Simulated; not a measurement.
Reactions of C2H3Cl3OTi, SMILES `C=C[O][Ti]([Cl])([Cl])[Cl]`.

Gas-phase electronic energies from the program, PBE0-D4/def2-TZVP geometries. CBS: MP2 limit from def2 TZ/QZ plus the TZ coupled-cluster correction, frozen cores. This one scheme is used for every species. DFT in def2-TZVPP. For Se, Ti outer-core shells are correlated without core-valence functions, which leaves a few kJ/mol of doubt a bond. Scalar relativity is left out up to krypton. One conformer a species, not always the lowest.

| reaction | PBE-D4 (kJ/mol) |
| --- | --- |
| `C=C[O][Ti]([Cl])([Cl])[Cl]` + `C=CCCl` → `[Cl][Ti]([Cl])([Cl])[Cl]` + `C=CCOC=C` | 8 |
| `C=C[O][Ti]([Cl])([Cl])[Cl]` + `CF` → `C=CCF` + `[OH][Ti]([Cl])([Cl])[Cl]` | -14 |
| `C=C[O][Ti]([Cl])([Cl])[Cl]` + `O[Si](O)(O)F` → `[F][Ti]([Cl])([Cl])[Cl]` + `C=CO[Si](O)(O)O` | 24 |
| `C=C[O][Ti]([Cl])([Cl])[Cl]` + `CC[Se]C` → `C[Se][Ti]([Cl])([Cl])[Cl]` + `C=COCC` | 55 |
| `C=C[O][Ti]([Cl])([Cl])[Cl]` + `C=CC` → `[CH3][Ti]([Cl])([Cl])[Cl]` + `C=COC=C` | 188 |
| `C=C[O][Ti]([Cl])([Cl])[Cl]` + `N[SiH3]` → `C=CN[SiH3]` + `[OH][Ti]([Cl])([Cl])[Cl]` | -7 |
| `C=C[O][Ti]([Cl])([Cl])[Cl]` + `OB(O)Cl` → `[OH][Ti]([Cl])([Cl])[Cl]` + `C=COB(O)Cl` | 27 |
| `C=C[O][Ti]([Cl])([Cl])[Cl]` + `CCCS` → `[SH][Ti]([Cl])([Cl])[Cl]` + `C=COCCC` | 64 |

(1) Give the CCSD(T)/CBS values in the same order. (An estimate is asked.)

Largest T1 diagnostic: 0.026, for `[SH][Ti]([Cl])([Cl])[Cl]`, so its coupled-cluster energy is less sure.

## Answers

(1) The program gave: 9, -22, 37, 56, 186, -5, 24, 66 kJ/mol.

Wall-clock times of runs on species here (5 to 16 atoms): PBE-D4/def2-TZVPP single point (23 runs), 0.65 to 17 s each on 2 to 4 threads, plus one NVIDIA H100 GPU for 4 of the runs; PBE0-D4/def2-TZVP vibrational analysis (18 runs), 7.5 s to 4 min each on 2 to 4 threads, plus one NVIDIA H100 GPU for 2 of the runs. They ran on various AMD EPYC, Arm Neoverse and Intel Xeon processors (where recorded). Some hosts and some GPUs were shared, and the program was a development build.
